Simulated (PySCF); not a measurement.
At: excitation energy

At [Xe] 4f14 5d10 6s2 6p5 (2P) → At [Xe] 4f14 5d10 6s2 6p4 6d1 (high-spin determinant), as a difference of total energies. All numbers are calculated (PySCF 2.14, scalar relativity through the core potential, in aug-cc-pVTZ-PP with ECP60MDF (6s5p4d2f, 55 functions)). Correlated levels: valence: 5s2 5p6 5d10 frozen. The calculations carry no spin-orbit coupling.

```json
{"method": "UHF", "excitation energy (cm⁻¹)": "61520"}
{"method": "LDA", "excitation energy (cm⁻¹)": "65969"}
{"method": "PBE", "excitation energy (cm⁻¹)": "63531"}
{"method": "PBE0", "excitation energy (cm⁻¹)": "64483"}
{"method": "r2SCAN", "excitation energy (cm⁻¹)": "64671"}
{"method": "B3LYP", "excitation energy (cm⁻¹)": "65601"}
{"method": "BP86", "excitation energy (cm⁻¹)": "64022"}
{"method": "wB97X", "excitation energy (cm⁻¹)": "69780"}
{"method": "LC-wPBE", "excitation energy (cm⁻¹)": "66530"}
{"method": "MP2 (valence)", "excitation energy (cm⁻¹)": "65352"}
{"method": "SCS-MP2 (valence)", "excitation energy (cm⁻¹)": "66115"}
```

Spin-orbit coupling is strong in these open shells (close to jj coupling). The scalar numbers leave it out and a first-order estimate fails, so it can dominate the gap to the real levels.

The promoted electron is Rydberg-like, and one or two diffuse shells describe it only roughly, which tends to raise the upper state.

In the upper state the promoted electron has a positive orbital energy at LDA, PBE, r2SCAN, so the basis confines it.

One determinant can mix LS terms or lose the atom's symmetry, so its energy needn't be that of a pure term.
